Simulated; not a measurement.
Total energies of `N#[C][In]([C]#N)[C]#N`.

```xyz
7

N    -0.701   -1.459   -2.801
C    -0.451   -0.940   -1.802
In    0.000    0.000    0.001
C    -1.151   -0.386    1.693
N    -1.789   -0.599    2.628
C     1.603    1.325    0.111
N     2.490    2.058    0.170
```

Total charge 0; spin multiplicity 1. Correlated methods include outer-core shells of In, which these sets cover unevenly. In takes the def2 core potential. The structure was optimised at the PBE0-D4/def2-TZVP level. Basis def2-TZVPP.

RPA on PBE orbitals: Hartree–Fock energy of these orbitals -466.17713 Eh, correlation -1.87275 Eh (frozen core).

```tsv
functional	energy without D4 (Eh)	D4 term (kJ/mol)
BHLYP	-468.51952	-24.7
CAM-B3LYP	-468.60898	-15.4
```

(1) Give the same for LDA (SPW92), PBE, revPBE, BLYP, r2SCAN, B97M-V, PBE0, B3LYP, r2SCANh, r2SCAN0, HSE06 (plane-wave form), LC-ωPBE, ωB97X-V, ωB97M-V, B2PLYP, PBE-QIDH. (An estimate is asked.)

B3LYP takes the VWN-RPA correlation (the form of Gaussian; ORCA's B3LYP/G). HSE06 is the plane-wave form, built on full-range PBE exchange. The double hybrids freeze the cores in their second-order part.

Answers

(1) The calculation gave: 
| functional | energy without D4 (Eh) | D4 term (kJ/mol) |
| --- | --- | --- |
| LDA (SPW92) | -466.06931 | – |
| PBE | -468.43288 | -17.1 |
| revPBE | -468.73949 | -43.0 |
| BLYP | -468.66768 | -36.1 |
| r2SCAN | -468.67081 | -4.2 |
| B97M-V | -468.73773 | – |
| PBE0 | -468.42383 | -14.7 |
| B3LYP | -468.82535 | -27.8 |
| r2SCANh | -468.63685 | -4.6 |
| r2SCAN0 | -468.58777 | -5.1 |
| HSE06 (plane-wave form) | -468.40880 | -14.0 |
| LC-ωPBE | -468.56961 | – |
| ωB97X-V | -468.65579 | – |
| ωB97M-V | -468.65215 | – |
| B2PLYP | -468.35244 | – |
| PBE-QIDH | -468.17997 | – |

LC-ωPBE has ω = 0.4 bohr⁻¹.

Wall-clock times of runs on this molecule (7 atoms): PBE0-D4/def2-TZVPP single point, 3.8 s on 2 threads; LC-wPBE/def2-TZVPP single point, 4.4 s on 2 threads; B97M-V/def2-TZVPP single point, 8.5 s on 2 threads; wB97X-V/def2-TZVPP single point, 12 s on 2 threads; wB97M-V/def2-TZVPP single point, 18 s on 2 threads; PBE0-D4/def2-TZVP vibrational analysis, 40 s on one NVIDIA H100 GPU, with 2 threads. The processor was AMD EPYC 7R13. The hosts and some GPUs were shared, and the program was a development build.
